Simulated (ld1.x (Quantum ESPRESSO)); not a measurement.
Building the PAW potential for zirconium (Zr) (PBEsol, scalar-relativistic).

Zr (Z = 40), PAW, made with ld1.x (Quantum ESPRESSO) 7.5 (PBEsol, scalar-relativistic). Core [Kr], reference 4d2 5s2 5p0. Waves: 5s (bound): rcut 2.66, rcutus 3.60 bohr; 5s channel at 1.1 Ry: rcut 2.66, rcutus 3.60 bohr; 5p (bound, empty): rcut 1.52, rcutus 1.68 bohr; 5p channel at 1.85 Ry: rcut 1.52, rcutus 1.68 bohr; 4d (bound): rcut 2.16, rcutus 2.76 bohr; 4d channel at 5.05 Ry: rcut 2.16, rcutus 2.76 bohr. Local part: all-electron potential smoothed inside 1.96 bohr (lloc = -1). Core correction: Bessel-smoothed model core inside 1.60 bohr. Augmentation charge: PSQ, inside the norm-conserving radii.

All-electron outer shells of the reference configuration (PBEsol, scalar-relativistic, ld1.x):

| shell | level (eV) | outermost node (bohr) | outermost maximum (bohr) |
| --- | --- | --- | --- |
| 4s | -54.46 | 0.55 | 1.08 |
| 4p | -32.43 | 0.56 | 1.17 |
| 5s | -4.46 | 1.47 | 3.15 |
| 4d | -3.61 | 0.58 | 1.61 |
| 5p | -1.45 | 1.70 | 4.10 |

**Question.** Does the potential have ghost states?

**Answer.** Ghost state, extra bound levels that the all-electron valence spectrum of the same l lacks: s at -108.0 eV (p not tested). A true bound ghost makes a file unfit for plane-wave use.

**Question.** Is the overlap operator S = 1 + Σ q|β⟩⟨β| positive definite (Bessel basis up to 400 Ry)?

**Answer.** No: its lowest eigenvalue is -0.150, in the p channel, so the generalised eigenproblem breaks down once the basis is large enough.

Its largest configuration-test error is -3.3 meV (4d2 5s1 5p0). Test run stopped at test 2 of 7 (negative rho).

Its overlap operator is not positive definite in a basis up to 400 Ry (lowest eigenvalue p -0.15), so the file is unfit for use: the generalised eigenproblem breaks down once the basis is large enough, and its test numbers describe a broken file.

The run behind this took 0.92 s (wall time) on one thread (processor not recorded).
